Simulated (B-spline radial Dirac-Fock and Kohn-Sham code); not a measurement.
## Photoemission from At at 6400 eV, detector at θ = 54.7°, φ = 180°

System: the free astatine atom, [Xe] 4f14 5d10 6s2 6p5. Method: Dirac-Hartree-Slater photoionisation with a Latter tail; cross sections with all multipoles, angular parameters from the dipole term and its interference with E2. Computed with an atomic code on a B-spline grid. Thresholds are tabulated edges, those marked * orbital energies of the model. For linearly polarised light dσ/dΩ = σ/(4π) [1 + β P₂(cos θ) + (δ + γ cos²θ) sin θ cos φ], with θ from the polarisation vector and φ the angle between the beam and the projection of the electron momentum on the plane normal to the polarisation. The dipole factor is 1 + βP₂ and the non-dipole term is the rest of the bracket. Open shells are filled statistically over j.

Input of the calculation (task.json; shells as n, l, electrons):

```json
{"items": [{
  "Z": 85,
  "q": 0,
  "cfg": [[1, 0, 2], [2, 0, 2], [2, 1, 6], [3, 0, 2], [3, 1, 6], [3, 2, 10], [4, 0, 2], [4, 1, 6], [4, 2, 10], [4, 3, 14], [5, 0, 2], [5, 1, 6], [5, 2, 10], [6, 0, 2], [6, 1, 5]],
  "A": 210,
  "rrms": 5.5391,
  "do": "xps",
  "hv": [58.1, 60, 84.6, 89.1, 100, 104.0, 122.0, 150, 164.0, 180.0, 325.0, 368.0, 378.0, 383.0, 400, 561.0, 607.0, 800.0, 985.0, 1000, 1150.0, 1253.6, 1270.0, 1400.0, 2000, 2200.0, 3800.0, 5414.7, 6400.0, 10700.0],
  "edges": {"K": 95730.0, "L1": 17493.0, "L2": 16785.0, "L3": 14214.0, "M1": 4317.0, "M2": 4008.0, "M3": 3426.0, "M4": 2909.0, "M5": 2787.0, "N1": 1042.0, "N2": 886.0, "N3": 740.0, "N4": 533.0, "N5": 507.0, "N6": 210.0, "N7": 210.0, "O1": 195.0, "O2": 148.0, "O3": 115.0}
}]}
```

Launch: `python xray2_run.py task.json out`

| subshell | threshold (eV) | σ (kb) | β | γ | δ | dipole factor | non-dipole term | dσ/dΩ (kb/sr) |
| --- | --- | --- | --- | --- | --- | --- | --- | --- |
| 3s | 4317.0 | 9.87 | 1.86 | 0.66 | -0.003 | 1.002 | -0.179 | 0.646 |
| 3p1/2 | 4008.0 | 14.6 | 1.52 | 0.08 | 0.006 | 1.001 | -0.026 | 1.13 |
| 3p3/2 | 3426.0 | 30.1 | 1.60 | -0.07 | 0.015 | 1.001 | +0.007 | 2.42 |
| 3d3/2 | 2909.0 | 28.6 | 1.27 | 0.36 | 0.100 | 1.001 | -0.181 | 1.87 |
| 3d5/2 | 2787.0 | 38.0 | 1.24 | 0.47 | 0.097 | 1.001 | -0.207 | 2.40 |
| 4s | 1042.0 | 3.06 | 1.89 | 0.04 | -0.004 | 1.002 | -0.009 | 0.242 |
| 4p1/2 | 886.0 | 3.87 | 1.68 | 0.03 | -0.007 | 1.001 | -0.003 | 0.307 |
| 4p3/2 | 740.0 | 7.33 | 1.75 | 0.05 | 0.014 | 1.002 | -0.024 | 0.570 |
| 4d3/2 | 533.0 | 5.45 | 1.39 | 0.70 | 0.084 | 1.001 | -0.258 | 0.322 |
| 4d5/2 | 507.0 | 7.21 | 1.28 | 0.75 | 0.088 | 1.001 | -0.277 | 0.415 |
| 4f5/2 | 210.0 | 1.16 | 0.90 | 1.22 | 0.273 | 1.001 | -0.554 | 0.0413 |
| 4f7/2 | 210.0 | 1.43 | 0.87 | 1.22 | 0.280 | 1.001 | -0.562 | 0.0499 |
| 5s | 195.0 | 0.734 | 1.89 | -0.03 | -0.004 | 1.002 | +0.010 | 0.0591 |
| 5p1/2 | 148.0 | 0.830 | 1.70 | 0.07 | -0.008 | 1.001 | -0.011 | 0.0654 |
| 5p3/2 | 115.0 | 1.50 | 1.77 | 0.09 | 0.014 | 1.002 | -0.036 | 0.116 |
| 5d3/2 | 48.54* | 0.806 | 1.40 | 0.75 | 0.080 | 1.001 | -0.269 | 0.0470 |
| 5d5/2 | 44.33* | 1.05 | 1.28 | 0.80 | 0.086 | 1.001 | -0.287 | 0.0595 |
| 6s | 22.51* | 0.116 | 1.89 | -0.04 | -0.004 | 1.002 | +0.014 | 0.00936 |
| 6p1/2 | 11.51* | 0.0803 | 1.70 | 0.07 | -0.008 | 1.001 | -0.013 | 0.00632 |
| 6p3/2 | 8.17* | 0.124 | 1.77 | 0.10 | 0.014 | 1.002 | -0.038 | 0.00950 |
